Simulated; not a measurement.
The numbers below are computed, except where a source is named.
Question: All-electron atom: Fr I in [Rn] 7s1. Level of theory: Dirac Kohn-Sham, B86b exchange with PBE correlation, spin-unpolarised, spherical densities, point nucleus (a radial shooting solver on a logarithmic mesh with Libxc functionals).

Spin-orbit splittings of the eigenvalues, e(l+1/2) - e(l-1/2), with zeta = 2 splitting/(2l+1) and mean radii in bohr:

shell  occ.  splitting (eV)  zeta (eV)  <r> j=l-1/2  <r> j=l+1/2
2p        6               ?          ?      0.05010      0.05966
3p        6           660.5      440.3       0.1506       0.1679
3d       10           137.6      55.02       0.1453       0.1505
4p        6           167.1      111.4       0.3495       0.3849
4d       10           31.07      12.43       0.3850       0.3960
4f       14           7.618      2.177       0.3944       0.4002
5p        6           35.76      23.84       0.7893       0.8719
5d       10           4.961      1.984        1.017        1.050
6p        6           4.547      3.031        2.056        2.354
7p        0          0.2053     0.1369        7.781        8.832

Estimate the 2p splitting.

Answer: 2911 eV (zeta = 1940 eV).

Cost: the calculation behind this took 0.3 s (wall time) on one thread (processor not recorded).
